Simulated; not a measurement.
Reactions of B$_{2}$FH$_{5}$Si, SMILES `BB[SiH2]F`.

Gas-phase electronic energies from the program, PBE0-D4/def2-TZVP geometries. CCSD(T)/CBS adds triple-zeta CCSD(T) − MP2 to the extrapolated MP2 energy (def2 sets, frozen cores). This one scheme is used for every species. For Ge outer-core shells are correlated without core-valence functions, which leaves a few kJ/mol of doubt a bond. Scalar relativity is left out up to krypton. Each species was taken in one conformer, which may not be the lowest.

```
                                                                    reaction  HF/CBS(def2) (kcal/mol)  CCSD(T)/CBS(def2) (kcal/mol)
                             `BB[SiH2]F` + `FCCCCl` → `BBCCCl` + `FC[SiH2]F`                     -2.7                          -2.0
                                     `BB[SiH2]F` + `BC` → `BCB[SiH2]F` + BH₃                     -0.6                          -0.7
`BB[SiH2]F` + `[CH3][Al]([CH3])[NH2]` → `B[NH][Al]([CH3])[CH3]` + `B[SiH2]F`                    -30.0                         -27.8
                              `BB[SiH2]F` + GeH₄ → `B[BH][GeH3]` + `F[SiH3]`                     -1.6                          -3.0
                           `BB[SiH2]F` + `C[SiH3]` → `F[SiH2]BC[SiH3]` + BH₃                     -0.2                          -0.9
                   `BB[SiH2]F` + `CO[SiH](F)S` → `CO[SiH](F)S[SiH2]F` + `BB`                    -18.7                         -18.7
```

Largest T1 diagnostic: 0.014, for `BB[SiH2]F`.

Wall-clock times of runs on species here (4 to 14 atoms): PBE0-D4/def2-TZVP relaxation (18 runs), 2 s to 1.7 min each on 2 to 4 threads, plus one NVIDIA H100 GPU for one of the runs; PBE0-D4/def2-TZVP vibrational analysis (13 runs), 3.5 s to 2.4 min each on 2 to 4 threads. They ran on various AMD EPYC, Arm Neoverse and Intel Xeon processors (where recorded). Some hosts and some GPUs were shared, so the times are rough. The program was a development build.
